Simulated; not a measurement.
System: C$_{3}$H$_{9}$S, charge 1, multiplicity 1. It need not be the lowest isomer of its formula. 
Coordinates optimised at B3LYP-D3(BJ)/def2-TZVP:
```xyz
13

C     -2.4296     0.2316    -0.2236
C     -1.0249     0.4197     0.3536
C     -0.0132    -0.3343    -0.5000
S      1.6693    -0.1964     0.2680
H     -2.7208    -0.8194    -0.2237
H     -3.1500     0.7790     0.3826
H     -2.4948     0.6095    -1.2447
H     -0.7717     1.4826     0.3750
H     -0.9917     0.0527     1.3820
H      0.0607     0.0395    -1.5190
H     -0.1953    -1.4097    -0.5117
H      1.9078     1.1157     0.0463
H      2.4536    -0.6089    -0.7542
```
Charge +1, spin multiplicity 1.

Basis-set convergence of Hartree-Fock and CCSD(T) correlation energies (hartree) with the program. Correlated levels leave the core frozen unless marked. No spin-orbit coupling. Non-relativistic.

```json
[
 {"basis": "cc-pV(D+d)Z", "functions": "110", "E(HF)": "-516.12150", "E(corr, CCSD(T))": "-0.65610", "rough core time": "under 20 s"},
 {"basis": "cc-pV(T+d)Z", "functions": "255", "E(HF)": "…", "E(corr, CCSD(T))": "…", "rough core time": "3 min"}
]
```

**Question.** Some entries are withheld; supply them.

**Answer.** 
- cc-pV(T+d)Z, E(HF): -516.17303
- cc-pV(T+d)Z, E(corr, CCSD(T)): -0.79379
